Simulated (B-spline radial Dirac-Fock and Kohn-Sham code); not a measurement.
**Compton profile of Bh⁶⁵⁺**

System: Bh⁶⁵⁺, configuration [Kr] 4d6 (predicted ground configuration).

Input of the calculation (task.json; shells as n, l, electrons):

```json
{"items": [{
  "Z": 107,
  "q": 65,
  "cfg": [[1, 0, 2], [2, 0, 2], [2, 1, 6], [3, 0, 2], [3, 1, 6], [3, 2, 10], [4, 0, 2], [4, 1, 6], [4, 2, 6]],
  "A": 270,
  "rrms": 5.9733,
  "do": ["scatter"],
  "s": [0.0, 0.05, 0.1, 0.15, 0.2, 0.25, 0.3, 0.35, 0.4, 0.45, 0.5, 0.6, 0.7, 0.8, 0.9, 1.0, 1.1, 1.2, 1.4, 1.6, 1.8, 2.0, 2.5, 3.0, 3.5, 4.0, 5.0, 6.0],
  "pz": [0, 0.1, 0.2, 0.3, 0.4, 0.5, 0.6, 0.8, 1.0, 1.2, 1.4, 1.6, 1.8, 2.0, 2.5, 3.0, 4.0, 5.0, 7.0, 10.0, 15.0, 20.0, 30.0, 40.0, 60.0, 100.0],
  "hv_scatter": [2000, 17479.3, 20000, 30000, 50000, 100000, 200000, 500000]
}]}
```

Run with: `python xray_run.py task.json out`

Method: the impulse approximation on Dirac-Fock orbitals of the configuration average with a finite nucleus. Computed with an atomic code on a B-spline grid. pz is in atomic units of momentum; subshell profiles are per electron, for a selection of subshells; open shells are spread over both j values by their weights.

| pz | J total | J 3s1/2 | J 3d3/2 | J 3d5/2 | J 4d5/2 |
| --- | --- | --- | --- | --- | --- |
| 0 | 1.315 | 0.0454 | 0.0196 | 0.0205 | 0.0412 |
| 0.8 | 1.311 | 0.0451 | 0.0196 | 0.0205 | 0.0412 |
| 1 | 1.308 | 0.0449 | 0.0196 | 0.0205 | 0.0412 |
| 1.2 | 1.305 | 0.0447 | 0.0196 | 0.0205 | 0.0412 |
| 1.4 | 1.302 | 0.0445 | 0.0196 | 0.0205 | 0.0412 |
| 1.6 | 1.298 | 0.0442 | 0.0196 | 0.0205 | 0.0412 |
| 1.8 | 1.293 | 0.0439 | 0.0196 | 0.0205 | 0.0412 |
| 2 | 1.287 | 0.0436 | 0.0196 | 0.0205 | 0.0412 |
| 2.5 | 1.271 | 0.0426 | 0.0196 | 0.0205 | 0.0412 |
| 3 | 1.252 | 0.0414 | 0.0196 | 0.0205 | 0.0411 |
| 4 | 1.200 | 0.0386 | 0.0196 | 0.0205 | 0.0408 |
| 5 | 1.134 | 0.0353 | 0.0196 | 0.0205 | 0.0400 |
| 7 | 0.9727 | 0.0278 | 0.0195 | 0.0204 | 0.0358 |
| 10 | 0.7250 | 0.0171 | 0.0191 | 0.0199 | 0.0232 |
| 15 | 0.4600 | 0.00636 | 0.0169 | 0.0173 | 0.00590 |
| 20 | 0.3157 | 0.00365 | 0.0129 | 0.0128 | 0.00268 |
| 30 | 0.1524 | 0.00316 | 0.00537 | 0.00488 | 0.00198 |
| 40 | 0.07964 | 0.00157 | 0.00183 | 0.00153 | 0.000750 |
| 60 | 0.02789 | 0.000191 | 0.000219 | 0.000155 | 7.94e-05 |
| 100 | 0.007223 | 9.86e-05 | 7.52e-06 | 3.88e-06 | 1.93e-06 |

J(0) = 1.315. The 4p3/2 subshell gives the largest part, 17 %.

Mean momentum ⟨p⟩ by subshell (a.u.): 1s1/2 155, 2s1/2 54.9, 2p1/2 70.1, 2p3/2 49.6, 3s1/2 26.5, 3p1/2 31.3, 3p3/2 25.4, 3d3/2 30.2, 3d5/2 28.7, 4s1/2 15.7, 4p1/2 17.6, 4p3/2 15.4, 4d3/2 17.4, 4d5/2 16.9.
